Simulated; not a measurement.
The numbers below are computed, except where a source is named.
Dispersion coefficients C6 (hartree bohr^6) between ground-configuration atoms and ions, from the Casimir-Polder integral (3/pi) of alpha_A(iw) alpha_B(iw). Level of theory: scalar-relativistic Kohn-Sham, LDA (Slater exchange, Perdew-Wang correlation), spin-polarised, spherical densities, finite nucleus; open shells are filled with parallel spins first; Fermi nuclear charge, rms radius of each element as measured or else 0.836 A^(1/3) + 0.57 fm (a radial shooting solver on a logarithmic mesh with Libxc functionals). Response by self-consistent Sternheimer equations with the Hartree and adiabatic LDA kernel, the relativistic mass of each level held fixed and spin-orbit coupling left out.

| C6 | P | P+ | P2+ | P3+ | P4+ | P5+ | P6+ |
|---|---|---|---|---|---|---|---|
| P | 208.3 |  |  |  |  |  |  |
| P+ | 122.9 | 73.68 |  |  |  |  |  |
| P2+ | 80.77 | 48.71 | 32.27 |  |  |  |  |
| P3+ | 56.66 | 34.12 | 22.60 | 15.84 |  |  |  |
| P4+ | 33.02 | 19.78 | 13.09 | 9.177 | 5.335 |  |  |
| P5+ | 1.704 | 1.133 | 0.7920 | 0.5614 | 0.3328 | 0.06752 |  |
| P6+ | 1.467 | 0.9714 | 0.6772 | 0.4795 | 0.2837 | 0.05529 | 0.04533 |

Static polarisabilities (bohr^3): P ([Ne] 3s2 3p3) 27.95, P+ ([Ne] 3s2 3p2) 14.35, P2+ ([Ne] 3s2 3p1) 9.037, P3+ ([Ne] 3s2) 6.412, P4+ ([Ne] 3s1) 3.923, P5+ ([Ne]) 0.1106, P6+ ([He] 2s2 2p5) 0.09765. The combination rule 2 Ca Cb / ((alpha_b/alpha_a) Ca + (alpha_a/alpha_b) Cb) gives 0.9327 for P6+-P+, against 0.9714 from the integral.

Cost: 7 timed runs behind this took 0.27 to 0.45 s of wall time each (median 0.34 s), on one thread (processor not recorded).
